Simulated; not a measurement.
Isomers of C2H3AgClN (singlet), relaxed with r2SCAN-D4/def2-SVP; total energies from the program at PBE0-D4/def2-TZVP.

```csv
isomer,description,energy (Eh)
A,Ag(NCMe)Cl (C₂H₃AgClN),-739.76719
B,Ag(CNMe)Cl (C2H3AgClN),-739.74793
```

In the def2 sets Ag takes a core potential; there is no spin–orbit coupling.

**Question.** Work out the relative energies (1 Eh = 2625.5 kJ/mol) and the Boltzmann populations at 800 K from electronic energies alone (R = 8.314 J/mol/K).

**Answer.** ΔE: A 0.0, B 50.6 kJ/mol. RT = 6.65 kJ/mol. Factors exp(−ΔE/RT): A 1, B 0.000496; sum 1.000. Populations: A 100.0 %, B 0.0 %. Zero-point energy, vibrational entropy and symmetry numbers are left out and can shift these; an error of 4 kJ/mol changes a ratio by a factor of 1.8. Over the other density-functional and correlated levels in def2 sets, the gap between A and B ranges from 46 to 58 kJ/mol.

Timing: of two timed runs behind this (PBE0-D4/def2-TZVP single point; inputs of 8 atoms), the shorter took 2.1 s of wall time and the longer 2.3 s, on 2 threads of Intel Xeon 6975P-C. The hosts were shared, and the program was a development build.
